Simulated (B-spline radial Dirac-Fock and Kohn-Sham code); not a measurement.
## Run log: Fr

ΔSCF core binding energies without Breit or QED terms, calculated with a radial finite-basis atomic code. Keys: rel is the Hamiltonian (dirac, or spin-free x2c and nr, where L3 and M5 stand for the whole 2p and 3d shells), method is hf or an exchange,correlation pair (spin-unpolarised, also for the hole states), nuc the nuclear model, radius_factor scales its radius, rmax is the box in bohr, h the logarithmic mesh step, order the B-spline order, points the quadrature points per cell, c_factor scales the speed of light, and damp, ndamp, maxit and tol steer the iteration. The run stops when the commutator error falls below 10·tol·max(1, Z/10), or the numerical noise floor, and the energy has settled to about 1e-8 Ha; the virial ratio is −V/T.

Input (task.json):

```json
{"items": [{"Z": 87, "q": 0, "cfg": [[1, 0, 2], [2, 0, 2], [2, 1, 6], [3, 0, 2], [3, 1, 6], [3, 2, 10], [4, 0, 2], [4, 1, 6], [4, 2, 10], [4, 3, 14], [5, 0, 2], [5, 1, 6], [5, 2, 10], [6, 0, 2], [6, 1, 6], [7, 0, 1]], "A": 223, "rrms": 5.6951, "do": "settings", "holes": ["K", "L3", "M5"],
  "settings": [{"rel": "dirac", "method": "hf", "nuc": "fermi", "radius_factor": 1.0, "rmax": 45.0, "h": 0.3, "order": 7, "points": 10, "c_factor": 1.0, "maxit": 60, "damp": 0.5, "ndamp": 3, "tol": 1e-08}]}]}
```

Command: `python xray2_run.py task.json out`

Ground-state iterations:

```
iter   energy (Ha)        error
   1   -24306.76131365  2.84e+00
   2   -24307.75957373  1.66e-01
   3   -24307.93994791  4.65e-02
   4   -24307.94663897  2.01e-02
   5   -24307.94798457  3.30e-03
   6   -24307.94810083  1.13e-03
   7   -24307.94811698  2.38e-04
   8   -24307.94811953  6.23e-05
   9   -24307.94811972  8.99e-06
  10   -24307.94811972  1.34e-06
  11   -24307.94811972  9.16e-08
```

The ground state converged in 11 iterations, with total energy -24307.94812 Ha, virial ratio 1.84039 and highest orbital energy -3.61 eV. ΔSCF binding energies: K (1s) 101736.2 eV, L3 (2p3/2) 15079.6 eV, M5 (3d5/2) 3007.3 eV.
